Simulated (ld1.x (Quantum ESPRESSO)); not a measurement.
**PBEsol ultrasoft dataset for Mn, scalar-relativistic all-electron reference.**

- Element: manganese (Mn)
- Generator: ld1.x (Quantum ESPRESSO) 7.5
- Type: ultrasoft
- Functional: PBEsol
- Relativity: scalar-relativistic
- Frozen core: [Ar]
- Valence charge: 7
- Reference configuration: 3d5 4s1 4p0 (charge +1)
- Partial waves: 4s (bound): rcut 1.70, rcutus 1.95 bohr; 4s channel at 3.2 Ry: rcut 1.70, rcutus 1.95 bohr; 4p (bound, empty): rcut 2.60, rcutus 3.00 bohr; 4p channel at -0.05 Ry: rcut 2.60, rcutus 3.00 bohr; 3d (bound): rcut 1.45, rcutus 1.55 bohr; 3d channel at 3.8 Ry: rcut 1.45, rcutus 1.55 bohr
- Local potential: all-electron potential smoothed inside 2.30 bohr (lloc = -1)
- Core correction: none
- Augmentation charge: built from norm-conserving waves at rcut, not smoothed further

All-electron outer shells of the reference configuration (PBEsol, scalar-relativistic, ld1.x):

```tsv
shell	level (eV)	outermost node (bohr)	outermost maximum (bohr)
3p	-62.72	0.31	0.75
3d	-14.93	–	0.76
4s	-11.88	1.05	2.38
4p	-7.16	1.15	2.95
```

Question: Does the generator finish with these settings?

Answer: No. ld1.x (Quantum ESPRESSO) 7.5 stopped with "run_pseudo: Errors in PS-KS equation": the pseudo-atom solver did not find the valence states with the expected number of nodes, which is the usual sign of a ghost state. Before that it printed "Warning: n=1, l=0 expected 0 nodes, found 1".

Run time: the run behind this lasted 0.75 s of wall time on one thread (processor not recorded).
